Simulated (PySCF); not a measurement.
Spectrum to structure. The calculation used TDDFT CAM-B3LYP/def2-SVPD, vertical, gas phase, core orbitals frozen in the response (PySCF). Geometries: GFN2-xTB, one conformer each.

```json
{"state": "S1", "λ (nm)": "211.0", "f": "0.0008"}
{"state": "S2", "λ (nm)": "170.4", "f": "0.0019"}
{"state": "S3", "λ (nm)": "167.6", "f": "0.0014"}
{"state": "S4", "λ (nm)": "154.6", "f": "0.017"}
{"state": "S5", "λ (nm)": "150.9", "f": "0.138"}
{"state": "S6", "λ (nm)": "149.3", "f": "0.028"}
{"state": "S7", "λ (nm)": "148.4", "f": "0.017"}
{"state": "S8", "λ (nm)": "145.0", "f": "0.0061"}
```

Question: Which structure fits?
A. `COC(=O)[C@@H](F)CCl`
B. `C=C/C=C/OC(C)=O`
C. `COC(F)(F)[C@H](F)Cl`
D. `C(=C(Cl)/C=C/C#C)(/Cl)F`

Answer: A. Its S1 lies at 5.88 eV; the nearest of the others has S1 at 5.50 eV. S1 is HOMO→LUMO (54%), HOMO-2→LUMO (25%). Löwdin shares by element: HOMO chlorine 36%, oxygen 31% or more, carbon 13% or more (atoms not listed hold the other 19%); LUMO oxygen 33%, carbon 28% or more, chlorine 10% (atoms not listed hold the other 29%). At the same level the other candidates give, for their lowest levels:
- `COC(F)(F)[C@H](F)Cl`: 164 nm (f 0.002); 159 nm (f 0.003); 141 nm (f 0.026); 139 nm (f 0.020); 135 nm (f 0.054); T1 6.79 eV; HOMO -10.64, LUMO 1.03 eV
- `C=C/C=C/OC(C)=O`: 226 nm (f 0.941); 214 nm (f 0.001); 188 nm (f 0.000); 182 nm (f 0.037); 182 nm (f 0.000); T1 3.13 eV; HOMO -7.83, LUMO 0.02 eV
- `C#C/C=C/C(Cl)=C(/F)Cl`: 265 nm (f 0.756); 245 nm (f 0.000); 228 nm (f 0.000); 213 nm (f 0.048); 200 nm (f 0.001); T1 2.53 eV; HOMO -8.01, LUMO -1.10 eV

The values belong to the conformer `[CH3:1][O:2][C:3](=[O:4])[C@@H:5]([F:6])[CH2:7][Cl:8]`: C1–O2–C3–O4 1°, O2–C3–C5–F6 19°, C3–C5–C7–Cl8 160°.
Triplets come from the Tamm–Dancoff approximation.

Run times: 4 timed runs behind this (TDDFT CAM-B3LYP/def2-SVPD; inputs of 12 to 16 atoms) took 29 s to 1.7 min of wall time each, on one thread of AMD EPYC 9R45 (where recorded). Some hosts were shared with other jobs, which can slow a run.
